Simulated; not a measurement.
The first iterations of a band of CH2AsN (5 atoms, charge 0, multiplicity 1).

Theory: UKS B3LYP-D4/def2-SVP.

```json
{
 "movable images": "5",
 "climbing image": "yes",
 "spring": "5.0 eV/Å²",
 "optimiser": "quadratic models (default)",
 "start path": "through a guess of the saddle point",
 "force threshold": "0.05 eV/Å",
 "iteration limit": "60",
 "end points": "relaxed"
}
```

Image 0:

```xyz
5
Properties=species:S:1:pos:R:3
C -0.031 -0.713 0.265
N -1.115 -0.127 0.387
As 0.008 0.616 -1.161
H 0.472 -1.543 0.782
H 0.716 1.694 -0.314
```

Image 6:

```xyz
5
Properties=species:S:1:pos:R:3
C 0.441 -1.056 -0.576
N -0.229 -0.602 0.390
As -0.466 0.879 -0.850
H -0.464 -0.935 1.329
H 0.768 1.641 -0.333
```

| iteration | highest image above the first end (eV) | largest band force component (eV/Å) |
| --- | --- | --- |
| 1 | 4.155 | 3.992 |
| 2 | 3.489 | 2.391 |

Problem. Does the band converge within its limit, and where does its top end?

Solution. The run converged. It ended after 8 iterations with the highest image 2.804 eV above the first end. Neighbouring images differ by up to 1.3 eV, so the band resolves the path poorly. A vibrational analysis at the climbing image gives one clearly imaginary mode, 1477i cm⁻¹: a first-order saddle point. The orbitals stay closed-shell, which can raise the energy where a bond breaks towards radicals; this wasn't checked here.

Time of the run: 66 s on 2 threads of Arm Neoverse V2 (shared host), peak memory 0.18 GiB.
